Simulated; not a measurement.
Question: Neutral einsteinium: order these configurations by energy. Calculated with a radial shooting solver on a logarithmic mesh with Libxc functionals: scalar-relativistic Kohn-Sham, PBEsol, spin-polarised, spherical densities, finite nucleus; Fermi nuclear charge, rms radius of each element as measured or else 0.836 A^(1/3) + 0.57 fm. Open shells are filled with parallel spins first. [Rn] 5f10 6d1 7s2; [Rn] 5f10 7s2 7p1; [Rn] 5f11 6d1 7s1; [Rn] 5f11 7s1 7p1; [Rn] 5f11 7s2.

Answer: From the lowest, in eV above it: [Rn] 5f11 7s2 0.000; [Rn] 5f11 6d1 7s1 2.666; [Rn] 5f11 7s1 7p1 2.750; [Rn] 5f10 6d1 7s2 4.303; [Rn] 5f10 7s2 7p1 5.534.

Cost: 5 timed runs behind this needed 0.37 to 3.7 s of wall time each (median 0.38 s), on one thread (processor not recorded).
